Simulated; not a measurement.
Fm LXVIII, 33 electrons, occupied as [Ar] 3d10 4s2 4p3. Calculated with a radial shooting solver on a logarithmic mesh with Libxc functionals: Dirac Kohn-Sham, exchange-only PBE, spin-unpolarised, spherical densities, finite nucleus; open shells fill j = l - 1/2 first; Fermi nuclear charge, rms radius 5.89 fm (estimated from 0.836 A^(1/3) + 0.57 fm).

Spin-orbit splittings of the eigenvalues, e(l+1/2) - e(l-1/2), with zeta = 2 splitting/(2l+1) and mean radii in bohr:

shell  occ.  splitting (eV)  zeta (eV)  <r> j=l-1/2  <r> j=l+1/2
2p        6            5867       3911      0.03944      0.05076
3p        6            1436      957.1       0.1188       0.1378
3d       10           280.9      112.4       0.1179       0.1233
4p        3           502.5      335.0       0.2475       0.2744
4d        0           100.5      40.20       0.2600       0.2670

Cost: the run behind this took 0.1 s (wall time) on one thread (processor not recorded).
